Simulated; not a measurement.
Relaxations of different proposals for one formula. [I3Si]+. Multiplicity 1 throughout.

Atoms are numbered as in this geometry, which each start damages in one way:

```xyz
4

I     -1.9036    -1.6652    -0.0878
Si    -0.2255     0.0527     0.2251
I      1.9882    -0.8275    -0.1261
I      0.1409     2.4400    -0.0112
```
Charge +1, spin multiplicity 1.

Level of theory: PBE0/def2-TZVP with def2 ECPs, restricted.

|  | start | first stationary point | final structure | point group | ΔE (kcal/mol) |
|---|---|---|---|---|---|
| A | bond Si2-I3 stretched by 0.5 A | minimum | same bonds | D3h | 0.0 |
| B | all coordinates scaled by 0.88 | minimum | same bonds | D3h | 0.0 |
| C | positions of Si2 and I3 exchanged | minimum | lost I–Si; formed I–I (bonds: 1 I–I, 2 I–Si) | Cs | 45.4 |
| D | bond I1-Si2 stretched by 0.9 A | minimum | same bonds | D3h | 0.0 |

ΔE is the electronic energy of the final structure above the lowest one found. Bonds are judged by distance (1.2 times the sum of covalent radii, 1.32 for bridging hydrogen, 1.5 where pieces are held stiffly; atoms across a flat four-ring of two O, N, S or halogen bridges, and doubly bridged s-block atoms, are not joined). A few starts can't show that the lowest structure is among them.
